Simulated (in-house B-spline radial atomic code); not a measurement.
Atomic self-consistent-field run: the radon ion Rn⁸⁺ (with a hole in an inner shell). Method: Dirac-Hartree-Fock, average of the jj configuration, Fermi nucleus of rms radius 5.6915 fm. Calculated with a radial B-spline atomic code at the basis-set limit.

In the input, a minus or plus after the letter marks the j = l - 1/2 or j = l + 1/2 subshell.

Command:
```bash
python run_scf.py task.json out
```
Settings (nuclear radius in fm, mass in u):
```
Z                86
configuration    1s2 2s2 2p6 3s2 3p6 3d-4 3d+5 4s2 4p6 4d10 4f14 5s2 5p6 5d10 6s1
hamiltonian      dirac
method           hf
spin_polarised   False
nucleus          fermi
rms_radius       5.6915
atomic_mass      222.01758
speed_of_light   137.035999084
```

Output (hartree, bohr):
```
 radial grid: 67 intervals, B-splines of order 8, outer radius 22.069 bohr

 iter        energy (Eh)    residual
    1      -23465.050044    1.24e+00
    2      -23477.697893    4.87e-01
    3      -23480.942067    1.28e-01
    4      -23481.104141    3.84e-02
    5      -23481.118218    1.15e-02
    6      -23481.119850    4.39e-03
    7      -23481.119996    1.35e-04
    8      -23481.119996    1.40e-05
    9      -23481.119996    8.48e-07

 total energy                    -23481.12000
 kinetic                           27830.1414
 electron-nucleus                 -59458.2169
 electron-electron                  8146.9555

 first-order corrections (not in the total)
   Gaunt                            32.6840
   retardation                      -3.4536
   frequency dependence             -0.7157
   self-energy                      25.4815
   Uehling                          -5.7597
   Wichmann-Kroll                    0.2825
   recoil                            0.0344

 orbital      occ     eigenvalue          <r>       <r^2>       <1/r>     <1/r^3>       r_max    small
 1s1/2      2.000     -3648.9601    0.0150433 0.000315316     109.169           -    0.009128  1.09e-01
 2s1/2      2.000      -676.5113     0.062472  0.00468961     27.2522           -     0.05362  2.54e-02
 2p1/2      2.000      -650.1806    0.0510813  0.00328424     27.1552           -     0.03895  2.54e-02
 2p3/2      4.000      -548.7472     0.060438  0.00444976     21.0832     27672.8     0.04709  2.21e-02
 3s1/2      2.000      -173.2247     0.161819   0.0301149     10.0186           -      0.1506  8.69e-03
 3p1/2      2.000      -161.5077     0.152678   0.0272727     9.91847           -        0.14  8.63e-03
 3p3/2      4.000      -137.9292      0.16953     0.03341     8.31847     6738.75      0.1562  7.65e-03
 3d3/2      4.000      -119.3553     0.146794   0.0252806     8.20794     1188.47      0.1208  7.52e-03
 3d5/2      5.000      -114.4275     0.152763   0.0273251     7.83225     942.146      0.1255  7.20e-03
 4s1/2      2.000       -46.3584      0.35357    0.141151     4.28124           -      0.3359  3.07e-03
 4p1/2      2.000       -41.0853     0.353231    0.141997     4.17403           -      0.3327  2.97e-03
 4p3/2      4.000       -35.0422     0.386335    0.169574     3.64195      1733.8       0.364  2.62e-03
 4d3/2      4.000       -26.5191     0.385593    0.171425     3.45832     284.146      0.3527  2.42e-03
 4d5/2      6.000       -25.3373     0.395602    0.180573     3.36274     228.473       0.363  2.37e-03
 4f5/2      6.000       -14.1201     0.391867    0.180877      3.0523     52.8486      0.3125  1.99e-03
 4f7/2      8.000       -13.7848     0.398172    0.186601     2.99964     49.5615      0.3175  1.94e-03
 5s1/2      2.000       -12.6422     0.762987    0.650109     1.82371           -      0.7149  8.78e-04
 5p1/2      2.000       -10.6086     0.799879    0.717439     1.71761           -      0.7409  8.00e-04
 5p3/2      4.000        -9.3020     0.872437    0.852518     1.53265     356.926      0.8079  6.93e-04
 5d3/2      4.000        -6.2050     0.988807     1.10583     1.32473     47.3518      0.8871  5.39e-04
 5d5/2      6.000        -6.0068      1.01749     1.17018     1.28276     37.0977      0.9126  5.15e-04
 6s1/2      1.000        -4.4055      1.60337        2.85    0.826524           -       1.524  2.49e-04
```

Time taken, with all properties: 1.1 s on 1 thread of Arm Neoverse V2 (shared host).

For the Dirac Hamiltonian the kinetic term is c α·p + (β - 1)c².
